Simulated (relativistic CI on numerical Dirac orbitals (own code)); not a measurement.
**Radial parameters of Bh³⁸⁺**

These numbers are calculated, not measured: Dirac-Coulomb-Breit CI, separate exchange-only KLI orbitals for each configuration, model QED (radiative potential, 1s self-energy scaled to tabulated hydrogen-like ionisation energies), unscaled Slater integrals (own radial code, finite nucleus).

Slater integrals F^k, G^k are unscaled and averaged over j, outside the closed core [Kr] 4d10 4f14; ζ comes from projecting the Hamiltonian with its Breit term on Σ l·s of the shell.

- 5s²5p⁶5d: ζ(5d) = 101260 cm⁻¹; <r>(5d) = 0.557, <r^2>(5d) = 0.3491 (bohr units).
- 5s²5p⁶5f: ζ(5f) = 18622 cm⁻¹; <r>(5f) = 0.5825, <r^2>(5f) = 0.3849 (bohr units).
- 5s²5p⁵5d²: ζ(5p) = 1.005e+06, F^2(5d,5d) = 185530, F^4(5d,5d) = 128760, F^2(5p,5d) = 190740, G^1(5p,5d) = 234620, G^3(5p,5d) = 150380, ζ(5d) = 101580 cm⁻¹; <r>(5p) = 0.5152, <r^2>(5p) = 0.2979, <r>(5d) = 0.5567, <r^2>(5d) = 0.3488 (bohr units).

Task: Give the Racah parameters of the d shell in 5s²5p⁵5d².

Result: B = F²/49 − 5F⁴/441 = 2327 cm⁻¹ and C = 35F⁴/441 = 10219 cm⁻¹.

Averages of the first 10 configurations, taken without configuration mixing, which lowers the lowest level and can move excited configurations by several eV; other configurations of the list can lie among them:

| Configuration | Parity | States | Average energy above the lowest level (eV) |
| --- | --- | --- | --- |
| 5s²5p⁶5d | even | 10 | 20.3 |
| 5s²5p⁶5f | odd | 14 | 231.7 |
| 5s²5p⁵5d² | odd | 270 | 254.6 |
| 5s²5p⁶5g | even | 18 | 420.1 |
| 5s²5p⁵5d5f | even | 840 | 464.2 |
| 5s²5p⁶6s | even | 2 | 291.3 |
| 5s5p⁶5d² | even | 90 | 489.2 |
| 5s²5p⁶6p | odd | 6 | 396.4 |
| 5s²5p⁵5d5g | odd | 1080 | 652.9 |
| 5s5p⁶5d5f | odd | 280 | 699.4 |

The calculation behind this needed 3 s of wall time on one thread of Arm Neoverse N1. The host was shared with other jobs.
